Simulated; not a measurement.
Species: SnNOH$_{3}$, charge 0, singlet. SnNOH3 (SMILES [OH][Sn][NH2]).
B3LYP-D3(BJ)/def2-TZVP minimum from the program:
```
N
H 1 1.0098
H 1 1.0106 2 110.67
Sn 1 2.0393 2 123.25 3 180.00
O 4 2.0012 1 96.66 2 -180.00
H 5 0.9633 4 116.95 1 0.00
```
Charge 0, spin multiplicity 1.

Total energies in def2-SVP, 18 correlated electrons, 11 frozen orbitals. UHF or UKS for unpaired electrons; spin-orbit terms are left out. Cores are frozen in correlated methods (noble-gas shells, and filled d and f shells in the p block). Past Kr the def2 sets carry scalar-relativistic core potentials. Spin-orbit terms, left out, reach several kcal/mol for Br and I, and more for heavier atoms.

```csv
method,program,energy (Eh),minus CCSDT(Q) (mEh)
HF,unnamed code,-344.32675,472.62
MP2,unnamed code,-344.76318,36.18
CCSD,unnamed code,-344.78459,14.77
CCSD(T),unnamed code,-344.79696,2.41
CCSDT(Q),unnamed code,-344.79937,0.00
```

Rough core times of the program's runs on a shared machine: CCSD(T) under 20 s, CCSDT(Q) 3 min.
